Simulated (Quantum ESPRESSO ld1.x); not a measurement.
Input file for ld1.x (Quantum ESPRESSO 7.5):

```
 &input
    zed=90.0,
    iswitch=1,
    rel=2,
    dft='HCTH',
    config='[Rn]',
    rel_dist='energy',
    verbosity='high',
    lsmall=.true.,
    prefix='ld1',
    max_out_wfc=37,
    file_charge='ld1.rho',
 /
```

Command: `OMP_NUM_THREADS=1 ld1.x < ld1.in > ld1.out`

It prints (banner and zero overlaps left out):

```
     Program LD1 v.7.5 starts

     --------------------------- All-electron run ----------------------------

     dirac relativistic calculation

     atomic number is 90.00
     dft =HCTH   lsd =0 sic =0 latt =0  beta=0.20 tr2=1.0E-14
     Exchange-correlation= HCTH
                           (   0   0   5   5   0   0   0)
     mesh =2139 r(mesh) =  99.90206 a.u. xmin = -8.00 dx = 0.00800
     1 Ry =  13.60569312 eV, c = 137.03599908

     n l j   nl                  e(Ry)          e(Ha)          e(eV)
     Spin orbit split results
     1 0 0.5 1S 1( 2.00)   -8071.982802751   -4035.991401375-109824.9209083
     2 0 0.5 2S 1( 2.00)   -1498.392908923    -749.196454462 -20386.6740965
     2 1 0.5 2P 1( 2.00)   -1443.866979100    -721.933489550 -19644.8110281
     2 1 1.5 2P 1( 4.00)   -1191.505884291    -595.752942145 -16211.2634159
     3 0 0.5 3S 1( 2.00)    -377.609534183    -188.804767091  -5137.6394424
     3 1 0.5 3P 1( 2.00)    -352.892487156    -176.446243578  -4801.3468857
     3 1 1.5 3P 1( 4.00)    -295.051592988    -147.525796494  -4014.3814296
     4 0 0.5 4S 1( 2.00)     -96.881694833     -48.440847416  -1318.1426091
     4 1 0.5 4P 1( 2.00)     -85.831984678     -42.915992339  -1167.8036437
     4 1 1.5 4P 1( 4.00)     -70.892553640     -35.446276820   -964.5423295
     3 2 1.5 3D 1( 4.00)    -255.723898761    -127.861949380  -3479.3008908
     3 2 2.5 3D 1( 6.00)    -243.837532021    -121.918766011  -3317.5786325
     5 0 0.5 5S 1( 2.00)     -23.300963228     -11.650481614   -317.0257552
     5 1 0.5 5P 1( 2.00)     -19.086635769      -9.543317884   -259.6869090
     5 1 1.5 5P 1( 4.00)     -15.643503185      -7.821751592   -212.8407037
     4 2 1.5 4D 1( 4.00)     -53.227383807     -26.613691903   -724.1954498
     4 2 2.5 4D 1( 6.00)     -50.459099729     -25.229549865   -686.5310262
     6 0 0.5 6S 1( 2.00)      -5.779630239      -2.889815119    -78.6358754
     5 2 1.5 5D 1( 4.00)      -9.479679894      -4.739839947   -128.9776155
     5 2 2.5 5D 1( 6.00)      -8.969949328      -4.484974664   -122.0423779
     4 3 2.5 4F 1( 6.00)     -27.240558374     -13.620279187   -370.6266777
     4 3 3.5 4F 1( 8.00)     -26.532563460     -13.266281730   -360.9939162
     6 1 0.5 6P 1( 2.00)      -4.530971559      -2.265485779    -61.6470086
     6 1 1.5 6P 1( 4.00)      -3.902353509      -1.951176755    -53.0942243
     Averaged results
     1 0     1S 1( 2.00)   -8071.982802751   -4035.991401375-109824.9209083
     2 0     2S 1( 2.00)   -1498.392908923    -749.196454462 -20386.6740965
     2 1     2P 1( 6.00)   -1275.626249227    -637.813124614 -17355.7792866
     3 0     3S 1( 2.00)    -377.609534183    -188.804767091  -5137.6394424
     3 1     3P 1( 6.00)    -314.331891044    -157.165945522  -4276.7032483
     4 0     4S 1( 2.00)     -96.881694833     -48.440847416  -1318.1426091
     4 1     4P 1( 6.00)     -75.872363986     -37.936181993  -1032.2961009
     3 2     3D 1(10.00)    -248.592078717    -124.296039358  -3382.2675358
     5 0     5S 1( 2.00)     -23.300963228     -11.650481614   -317.0257552
     5 1     5P 1( 6.00)     -16.791214046      -8.395607023   -228.4561055
     4 2     4D 1(10.00)     -51.566413360     -25.783206680   -701.5967956
     6 0     6S 1( 2.00)      -5.779630239      -2.889815119    -78.6358754
     5 2     5D 1(10.00)      -9.173841555      -4.586920777   -124.8164729
     4 3     4F 1(14.00)     -26.835989852     -13.417994926   -365.1222426
     6 1     6P 1( 6.00)      -4.111892859      -2.055946430    -55.9451524

     final scf error:  8.2E-15 reached in  32 iterations

     Etot =  -53097.867446 Ry,  -26548.933723 Ha, -722433.289954 eV

     Ekin =   64396.375334 Ry,   32198.187667 Ha,  876157.321030 eV
     Encl = -136221.756396 Ry,  -68110.878198 Ha,-1853391.414198 eV
     Eh   =   19675.136703 Ry,    9837.568352 Ha,  267693.872134 eV
     Exc  =    -947.623087 Ry,    -473.811544 Ha,  -12893.068920 eV
```

Run on one thread of a shared host, so times are rough (Intel(R) Xeon(R) Processor @ 2.60GHz): 0.83 s of CPU time, 0.88 s wall, 32 iterations on 2139 mesh points.
